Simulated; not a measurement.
Input (PBE0/def2-TZVPD):

Input:
```yaml
crystal:
  periodic: [false, false, false]
  atoms:
    - {symbol: K, position_ang: [-0.00000000, -0.00000000, -1.56987413]}
    - {symbol: Cl, position_ang: [0.00000000, 0.00000000, 1.75456520]}
basis:
  gaussian:
    orbitals: def2-TZVPD
hamiltonian:
  xc: {name: PBE0}
total_charge: 1
magnetization: {spin_polarized: true, initial_magnetization: 1}
output: {forces: true}
```

Output:

```
Functional definition: PBE0
integrals: 0.02 GiB planned
683 factors; their error is unknown
mean field: 0.30 GiB planned
mean field evaluation 1: about -28830.2848 eV, gradient 2.3e1 eV
mean field evaluation 2: about -28831.5998 eV, gradient 1.8e1 eV
mean field evaluation 4: about -28832.6167 eV, gradient 2.2e-1 eV
mean field evaluation 8: about -28832.7334 eV, gradient 5.2e-3 eV
mean field evaluation 16: about -28832.7334 eV, gradient 2.0e-5 eV
mean field -28832.73338054 eV, -1059.5834082061 hartree, gradient 2.8e-6 eV, S^2 0.754195; 1 other end points of the search recorded, 0 dependent functions left out
the calculation of the forces begins
reference -28832.73342026 eV, -1059.5834096659 hartree; 18, 17 occupied and 64, 65 virtual orbitals, 683 factors
Total energy: -28832.73342026 eV, -1059.5834096659 hartree
Atom 0 at    -0.000000    -0.000000    -1.569874 Å, force    -0.000000     0.000000     0.024113 eV/Å
Atom 1 at     0.000000     0.000000     1.754565 Å, force    -0.000000     0.000000    -0.024113 eV/Å
Dipole moment:    -0.000000     0.000000    -1.350305 e Å
```
